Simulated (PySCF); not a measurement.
Isomers of C6H7F3Si, one GFN2-xTB conformer each. Single-point energies are computed at PBE0/pcSseg-1 (PySCF, gas phase, no added dispersion term), electronic only.

```
                         SMILES  GFN2-xTB relative energy (kcal/mol)
C#C[C@@H]1C[SiH2][C@H](F)C1(F)F                                  0.0
          CC#C[SiH2]CC(F)=C(F)F                                 14.6
```

Conformers: `[CH:1]#[C:2][C@@H:3]1[CH2:4][SiH2:5][C@H:6]([F:7])[C:8]1([F:9])[F:10]` with C2–C3–C4–Si5 -83°, C3–C4–Si5–C6 -14°, C4–Si5–C6–F7 104°, Si5–C6–C8–F9 165°; `[CH3:1][C:2]#[C:3][SiH2:4][CH2:5][C:6]([F:7])=[C:8]([F:9])[F:10]` with C3–Si4–C5–C6 -61°, Si4–C5–C6–F7 -80°.

**Question.** What does PBE0/pcSseg-1 give for the same structures?

**Answer.** 
| SMILES | PBE0/pcSseg-1 E (Eh) | PBE0/pcSseg-1 (kcal/mol) | GFN2-xTB (kcal/mol) | point group |
| --- | --- | --- | --- | --- |
| C#C[C@@H]1C[SiH2][C@H](F)C1(F)F | -821.04826 | 0.0 | 0.0 | C1 |
| CC#C[SiH2]CC(F)=C(F)F | -821.03777 | 6.6 | 14.6 | C1 |

Both levels put the same isomer lowest. As drawn, the higher has a C=C bond outside aromatic rings, which the lower lacks.

**Question.** Which frontier levels, dipoles and rotational constants go with these structures?

**Answer.** 
```tsv
SMILES	HOMO (eV, PBE0/pcSseg-1)	LUMO (eV)	dipole (D)	A, B, C (MHz)
C#C[C@@H]1C[SiH2][C@H](F)C1(F)F	-7.98	0.10	2.72	1285, 1218, 1028
CC#C[SiH2]CC(F)=C(F)F	-6.85	-0.03	2.10	1203, 836.9, 574.2
```

**Question.** As an exercise, what shares would exp(−E/RT) give at 1000 K from these electronic energies alone (no entropy, no degeneracies)?

**Answer.** RT = 1.987 kcal/mol: C#C[C@@H]1C[SiH2][C@H](F)C1(F)F 96.5 %, CC#C[SiH2]CC(F)=C(F)F 3.5 %.

Time and hardware: of two timed runs behind this (PBE0/pcSseg-1 NMR shielding; inputs of 17 atoms), the shorter took 45 s of wall time and the longer 74 s, on one thread of Arm Neoverse N1 or Arm Neoverse V1. The hosts were shared with other jobs.
